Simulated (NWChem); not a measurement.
Isomers of C2H3ClO2Si, each optimised at PBE0/def2-SVP with NWChem, gas phase unless a solvent is named. Flexible species stand in one conformer each, which need not be the lowest. 

A: O=C1OC[Si@H]1Cl
B: Cl[SiH]1OC=CO1
C: O=C1C[Si@@H](Cl)O1

Rank them by orbital gap (eV), PBE0/def2-SVP, lowest first.

A (6.52), B (7.17), C (8.08)
